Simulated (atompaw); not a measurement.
**PBE PAW (atompaw) dataset for plutonium (Pu), non-relativistic all-electron reference.**

* Element: plutonium
* Generator: atompaw 4.2.0.5
* Type: PAW
* Functional: PBE
* Relativity: non-relativistic
* Frozen core: [Xe] 4f14 5d10
* Valence charge: 16
* Reference configuration: 5f5 6s2 6p6 6d1 7s2 7p0
* Partial waves: 6s (bound): rc 1.95 bohr; 7s (bound): rc 3.00 bohr; 6p (bound): rc 3.00 bohr; 7p (bound, empty): rc 3.00 bohr; 6d (bound): rc 3.00 bohr; 6d channel at 3.85 Ry: rc 3.00 bohr; 5f (bound): rc 1.75 bohr; 5f channel at 2.1 Ry: rc 1.75 bohr
* Local potential: troulliermartins scheme with l = 4 at -0.5 Ry, radius 2.15 bohr
* Core correction: smooth core density matched at 2.75 bohr
* Augmentation charge: sinc compensation charge, radius 2.65 bohr; PAW radius 3.00 bohr; waves and projectors: custom polynom2 7 10 vanderbiltortho

All-electron outer shells of the reference configuration (PBE, non-relativistic, ld1.x):

| shell | level (eV) | outermost node (bohr) | outermost maximum (bohr) |
| --- | --- | --- | --- |
| 5p | -207.50 | 0.42 | 0.71 |
| 5d | -116.07 | 0.42 | 0.76 |
| 6s | -37.84 | 0.85 | 1.48 |
| 6p | -23.35 | 0.90 | 1.62 |
| 5f | -12.41 | 0.41 | 0.93 |
| 6d | -3.73 | 1.02 | 2.19 |
| 7s | -3.50 | 1.95 | 3.98 |
| 7p | -1.43 | 2.23 | 4.99 |

(1) Estimate the cutoffs (Ry, on a coarse ladder) from which the occupation-weighted sum of valence levels, in a spherical-Bessel basis at the reference potential, stays within 10 and 1 mRy of its value at 400 Ry.

(2) Does the potential have ghost states?

(3) Is the overlap operator S = 1 + Σ q|β⟩⟨β| positive definite (Bessel basis up to 400 Ry)?

(4) Which valence shell sets the plane-wave cutoff?

## Answers

(1) 180 Ry and over 300 Ry.

(2) Ghost state, extra bound levels that the all-electron valence spectrum of the same l lacks: s at -26.4 eV. A true bound ghost makes a file unfit for plane-wave use. The logarithmic derivative shows an extra or strongly shifted pseudo pole above the reference energy (p near 0.18 Ry).

(3) Yes: its lowest eigenvalue is 0.38 (s channel).

(4) 5f: its level needs 200 Ry to come within 1 mRy, against 21 Ry for 6p.

Timing: the atompaw run behind this took 4.9 s of wall time on one thread (processor not recorded).
